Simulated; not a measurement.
Results of a calculation; reference values are marked as such.
All-electron atom: the dysprosium ion Dy2+ in [Xe] 4f9 6s1 (not the ground configuration).

Code: a radial shooting solver on a logarithmic mesh with Libxc functionals. Model: Dirac Kohn-Sham, PBE, spin-unpolarised, spherical densities, point nucleus; open shells are shared between the two j in proportion to 2j + 1.

Energy parts (Ry):
| part | energy |
|---|---|
| total | -24334.7215 |
| kinetic | 26699.2475 |
| electron-nucleus | -59902.6129 |
| Hartree | 9395.9136 |
| exchange-correlation | -527.2697 |

Orbitals (lengths in bohr, moments of r in powers of bohr; <r^-3> diverges for s and p1/2; r(90%) holds 90 % of the orbital's charge):
orbital     occ.  eigenvalue (Ry)  <r^-3>      <r^2>      <r>  r(90%)
1s1/2          2        -3941.435       -  0.0006093  0.02111  0.0382
2s1/2          2        -657.4390       -   0.009460  0.08921   0.139
2p1/2          2        -625.2790       -   0.006847  0.07438   0.123
2p3/2          4        -566.4645   11000   0.008073  0.08144   0.132
3s1/2          2        -147.7420       -    0.06276   0.2341   0.344
3p1/2          2        -133.7282       -    0.05827   0.2238   0.336
3p3/2          4        -121.5151    2366    0.06522   0.2372   0.355
3d3/2          4        -97.45520   400.2    0.05172   0.2096   0.327
3d5/2          6        -94.78909   352.9    0.05365   0.2138   0.333
4s1/2          2        -30.63810       -     0.3165   0.5293   0.761
4p1/2          2        -25.10902       -     0.3317   0.5397   0.785
4p3/2          4        -22.37108   531.3     0.3698   0.5700   0.829
4d3/2          4        -13.26934   76.73     0.4201   0.6016   0.904
4d5/2          6        -12.77195   66.60     0.4351   0.6123   0.920
4f5/2    3.85714         -1.93858   9.849     0.8401   0.8031    1.37
4f7/2    5.14286         -1.86916   9.461     0.8685   0.8155    1.40
5s1/2          2         -5.10241       -      1.835    1.278    1.84
5p1/2          2         -3.56924       -      2.299    1.424    2.08
5p3/2          4         -3.19412   71.80      2.610    1.518    2.22
6s1/2          1         -1.21878       -      11.76    3.245    4.65

The highest occupied level is 6s1/2 at -16.582 eV. The density falls to 0.001 e/bohr^3 at r = 4.18 bohr. Summed over all electrons, <r^2> = 46.34 bohr^2, which gives a Langevin (diamagnetic) susceptibility term of -36.7 x 10^-6 cm^3/mol.

Run time: the calculation behind this took 0.22 s (wall time) on one thread (processor not recorded).
